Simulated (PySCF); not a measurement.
# Broadened absorption spectrum of (Me)2Zr(OSiH2)2O

Species: (Me)2Zr(OSiH2)2O, C2H10O3Si2Zr (singlet state).
Z-matrix (Å and degrees, PBE0-D3(BJ)/def2-SVP geometry), rows numbered from 1:
```
Zr
C   1  2.2249
C   1  2.2260  2  109.42
O   1  1.9491  2  111.72  3  -124.66
Si  4  1.6672  1  132.70  2  -115.89
O   5  1.6622  4  107.78  1    -2.13
Si  6  1.6616  5  139.51  4     0.63
O   7  1.6662  6  107.74  5     0.37
H   2  1.1062  1  111.08  3   -70.16
H   2  1.1070  1  110.10  3    48.32
H   2  1.1043  1  113.88  3   168.71
H   3  1.1065  1  110.59  2   -66.02
H   3  1.1040  1  114.12  2   173.02
H   3  1.1068  1  110.28  2    52.18
H   5  1.4870  4  109.63  1   116.34
H   5  1.4867  4  109.78  1  -120.71
H   7  1.4869  6  108.96  5  -118.56
H   7  1.4866  6  109.01  5   119.45
```

Computed with PySCF 2.14.0, density-fitted response routines, TDDFT wB97X-D/def2-SVPD, vertical, gas phase, core orbitals frozen in the response, def2 core potentials past Kr. Spin–orbit coupling is left out.

Each state is given a Gaussian of 0.25 eV full width at half maximum, with ε(max) = 2.175×10⁸ f / Δν̃ (Δν̃ the width in cm⁻¹). The cross-section is σ = 3.8235×10⁻²¹ ε cm², given in Mb (10⁻¹⁸ cm²). The width is an assumption, not a result. The curve ends short of the highest state used, and states not computed would add to its high-energy end.

| λ (nm) | σ (Mb) |
| --- | --- |
| 198.6 | 2.38 |
| 199.9 | 1.37 |
| 201.1 | 0.81 |
| 202.4 | 0.60 |
| 203.7 | 0.77 |
| 205.0 | 1.27 |
| 206.3 | 2.02 |
| 207.6 | 2.86 |
| 208.8 | 3.54 |
| 210.1 | 3.98 |
| 211.4 | 3.99 |
| 212.7 | 3.62 |
| 214.0 | 3.05 |
| 215.3 | 2.52 |
| 216.6 | 2.20 |
| 217.8 | 2.14 |
| 219.1 | 2.28 |
| 220.4 | 2.49 |
| 221.7 | 2.64 |
| 223.0 | 2.62 |
| 224.3 | 2.40 |
| 225.6 | 2.02 |
| 226.8 | 1.61 |
| 228.1 | 1.18 |
| 229.4 | 0.84 |
| 230.7 | 0.61 |
| 232.0 | 0.51 |
| 233.3 | 0.52 |
| 234.5 | 0.59 |
| 235.8 | 0.72 |
| 237.1 | 0.86 |
| 238.4 | 0.97 |
| 239.7 | 1.03 |
| 241.0 | 1.04 |
| 242.3 | 1.00 |
| 243.5 | 0.93 |
| 244.8 | 0.83 |
| 246.1 | 0.73 |
| 247.4 | 0.63 |
| 248.7 | 0.53 |
| 250.0 | 0.45 |
| 251.3 | 0.37 |
| 252.5 | 0.30 |
| 253.8 | 0.24 |
| 255.1 | 0.18 |
| 256.4 | 0.13 |
| 257.7 | 0.09 |
| 259.0 | 0.06 |
| 260.2 | 0.04 |
| 261.5 | 0.03 |
| 262.8 | 0.02 |
| 264.1 | 0.01 |
| 265.4 | 0.00 |
| 266.7 | 0.00 |
| 268.0 | 0.00 |
| 269.2 | 0.00 |

Question: Locate the maxima and give the states behind the curve.

Answer: 241 nm (5.15 eV), ε about 270, made up of S2 (92%); 222 nm (5.58 eV), ε about 700, made up of S4 (97%); 211 nm (5.88 eV), ε about 1100, made up of S5 (99%) (ε in L mol⁻¹ cm⁻¹; maxima over ε = 5, shares over 10%). At its high-energy end, 6.24 eV, the curve is still rising (ε about 600, from S7). The states used: S1 4.98 eV (f 0.0008); S2 5.17 eV (f 0.0024); S3 5.51 eV (f 0.0001); S4 5.57 eV (f 0.0062); S5 5.89 eV (f 0.0097); S6 6.31 eV (f 0.0000); S7 6.38 eV (f 0.014); S8 6.68 eV (f 0.013); S9 6.75 eV (f 0.015); S10 6.84 eV (f 0.0024).

Question: Coming from long wavelengths, where does ε first pass 100 L mol⁻¹ cm⁻¹?

Answer: At about 251 nm (4.94 eV), 0.04 eV below S1.

Question: On this curve, what absorbance would a 10⁻³ mol/L sample give at 254 nm over a 1 cm path?

Answer: 254 nm is 4.881 eV, where ε is about 60 L mol⁻¹ cm⁻¹, so A = ε c l ≈ 0.06 (Beer–Lambert, with the gas-phase spectrum and the assumed width).

Question: What would ε be at 5.88 eV, the highest of these maxima, with half the width (0.125 eV)?

Answer: About 2080 L mol⁻¹ cm⁻¹ against 1060, a factor of about 1.97; a lone state at its own centre would give exactly 2.

The run took 4.8 min (with the writing of density and orbital grids) on one thread of an Intel Xeon at 2.50 GHz, no GPU, shared host with 64 logical CPUs at a one-minute load of 63, and the process peaked at 1.6 GiB of memory.
